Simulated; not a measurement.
PBE against PBE0 for borazine. Each level is taken at its own relaxed geometries (where no basis is named, def2-TZVP; DFT functionals carry a dispersion term only where D3 is named).

The structure compared is the lowest at PBE0 among those that both levels reach and that pass the checks made (modes over 15 cm⁻¹, clear bonding, no singlet with degenerate open orbitals and, where defined, T1 under 0.022 for singlets or 0.03 for open shells and <S²> within 0.1 of the pure value). Its geometry at PBE0:

```xyz
12

B      0.9942    -1.0437    -0.0997
N      1.3514     0.2923     0.2434
B      0.3966     1.3446     0.3501
N     -0.9660     1.0141     0.0969
B     -1.3909    -0.3008    -0.2504
N     -0.3854    -1.3063    -0.3403
H      1.8181    -1.9086    -0.1823
H      2.3198     0.5018     0.4178
H      0.7254     2.4587     0.6402
H     -1.6583     1.7408     0.1664
H     -2.5434    -0.5501    -0.4579
H     -0.6615    -2.2425    -0.5843
```
Charge 0, spin multiplicity 1.

```json
[
 {"quantity": "triplet above singlet (kcal/mol)", "PBE": "107.9", "r2SCAN": "108.3", "B3LYP (VWN5)": "116.0", "PBE0": "113.9", "PBE − PBE0": "-6.1"},
 {"quantity": "mean B–H bond of the singlet (Å)", "PBE": "1.203", "r2SCAN": "1.197", "B3LYP (VWN5)": "1.193", "PBE0": "1.197", "PBE − PBE0": "+0.006"},
 {"quantity": "mean N–B bond of the singlet (Å)", "PBE": "1.434", "r2SCAN": "1.428", "B3LYP (VWN5)": "1.429", "PBE0": "1.425", "PBE − PBE0": "+0.009"},
 {"quantity": "mean N–H bond of the singlet (Å)", "PBE": "1.015", "r2SCAN": "1.008", "B3LYP (VWN5)": "1.007", "PBE0": "1.006", "PBE − PBE0": "+0.009"},
 {"quantity": "highest mode of the singlet (cm⁻¹)", "PBE": "3539", "r2SCAN": "3620", "B3LYP (VWN5)": "3614", "PBE0": "3661", "PBE − PBE0": "-121"},
 {"quantity": "harmonic zero-point energy of the singlet (kcal/mol)", "PBE": "57.02", "r2SCAN": "58.39", "B3LYP (VWN5)": "58.50", "PBE0": "58.75", "PBE − PBE0": "-1.72"}
]
```

Energy differences are electronic, without zero-point terms. Open shells are unrestricted. Singlets are unrestricted at PBE, r2SCAN, B3LYP (VWN5), PBE0. Only some starts were tried; other isomers or loose complexes may lie lower. Multiplicity 5 is left out (unconverged or unlike at the two levels, or too high above the lowest end found). Modes are matched by rank, not by symmetry. The multiplicity alone is fixed; the levels may sit in different spatial states. 

PBE0 is itself an approximate functional, so these are differences between two approximations. Differences are taken before rounding.
Like structures have the same bonds, angles within 12° and torsions within 30°; open shells and d-metal species must also agree within 0.045 Å and 12 % in the top mode, and such a diatomic may not be both longer by over 0.015 Å and stiffer by over 3 % at one level, to screen out the grossest mismatches of electronic state.
Bonds are judged by distance (1.2 times the sum of covalent radii, 1.32 for bridging hydrogen, 1.5 where pieces are held stiffly; atoms across a flat four-ring of two O, N, S or halogen bridges, and doubly bridged s-block atoms, are not joined).
